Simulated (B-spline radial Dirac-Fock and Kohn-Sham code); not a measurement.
**Compton profile of Np⁹⁺**

System: the Np⁹⁺ ion in the configuration [Xe] 4f14 5d10 5f1 6s2 6p3.

Calculated with an atomic code on a B-spline grid, using the impulse approximation on Dirac-Fock densities. pz is in atomic units of momentum; subshell profiles are per electron, for a selection of subshells; open shells are spread over both j values by their weights.

| pz | J total | J 1s1/2 | J 3d3/2 | J 4p1/2 | J 6p3/2 |
| --- | --- | --- | --- | --- | --- |
| 0 | 7.514 | 0.00730 | 0.0240 | 0.0710 | 0.336 |
| 0.15 | 7.487 | 0.00730 | 0.0240 | 0.0710 | 0.336 |
| 0.21 | 7.460 | 0.00730 | 0.0240 | 0.0710 | 0.336 |
| 0.31 | 7.397 | 0.00730 | 0.0240 | 0.0710 | 0.334 |
| 0.46 | 7.259 | 0.00730 | 0.0240 | 0.0710 | 0.328 |
| 0.67 | 6.989 | 0.00730 | 0.0240 | 0.0710 | 0.306 |
| 0.98 | 6.485 | 0.00730 | 0.0240 | 0.0709 | 0.240 |
| 1.4 | 5.790 | 0.00730 | 0.0240 | 0.0707 | 0.126 |
| 2.1 | 4.909 | 0.00729 | 0.0240 | 0.0694 | 0.0341 |
| 3.1 | 3.783 | 0.00728 | 0.0240 | 0.0649 | 0.0265 |
| 4.5 | 2.639 | 0.00726 | 0.0240 | 0.0522 | 0.00690 |
| 6.5 | 1.939 | 0.00722 | 0.0238 | 0.0287 | 0.00301 |
| 9.5 | 1.199 | 0.00713 | 0.0227 | 0.00818 | 0.00100 |
| 14 | 0.6181 | 0.00694 | 0.0186 | 0.00499 | 0.000309 |
| 20 | 0.3134 | 0.00659 | 0.0111 | 0.00269 | 0.000140 |
| 30 | 0.1268 | 0.00583 | 0.00328 | 0.000366 | 2.16e-05 |
| 44 | 0.04734 | 0.00462 | 0.000521 | 0.000270 | 1.63e-05 |
| 64 | 0.01684 | 0.00306 | 5.03e-05 | 0.000121 | 4.62e-06 |
| 93 | 0.005914 | 0.00158 | 3.51e-06 | 2.85e-05 | < 1e-6 |
| 140 | 0.001725 | 0.000567 | < 1e-6 | 4.43e-06 | < 1e-6 |

J(0) = 7.514. The 6s1/2 subshell gives the largest part, 12 %.

Mean momentum ⟨p⟩ by subshell (a.u.): 1s1/2 114, 2s1/2 40.4, 2p1/2 52.3, 2p3/2 41.9, 3s1/2 20.0, 3p1/2 23.8, 3p3/2 20.6, 3d3/2 24.8, 3d5/2 23.8, 4s1/2 10.7, 4p1/2 12.0, 4p3/2 10.7, 4d3/2 12.1, 4d5/2 11.7, 4f5/2 12.8, 4f7/2 12.6, 5s1/2 5.38, 5p1/2 5.78, 5p3/2 5.20, 5d3/2 5.36, 5d5/2 5.18, 5f5/2 4.57, 5f7/2 4.51, 6s1/2 2.69, 6p1/2 2.81, 6p3/2 2.57.
